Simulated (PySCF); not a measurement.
Computed with B3LYP-D3(BJ)/def2-TZVP // r2SCAN-D4/def2-SVP (PySCF 2.14.0). Gas-phase values, no solvent. One relaxed conformer stands for a flexible species; it need not be the lowest. B3LYP has the VWN-RPA correlation part, as in Gaussian. 

Reference species: [Ag(CO)(H)] (neutral, multiplicity 1).

The mean distance from the central atom to its bonded neighbours is 1.833 Å. The HOMO–LUMO gap is 4.08 eV and the coordination number is 2. The LUMO is -2.64 eV.

Changed species: [Ag(CO)(OH)] (L = CO, X = OH; the reference has L = CO, X = H).

Question: What does the change do to the mean distance from the central atom to its bonded neighbours, HOMO–LUMO gap, coordination number and LUMO?

Answer: the mean distance from the central atom to its bonded neighbours increases by 0.107 Å, to 1.940 Å; the HOMO–LUMO gap increases by 0.19 eV, to 4.27 eV; the coordination number stays essentially unchanged; the LUMO rises by 0.06 eV, to -2.58 eV.
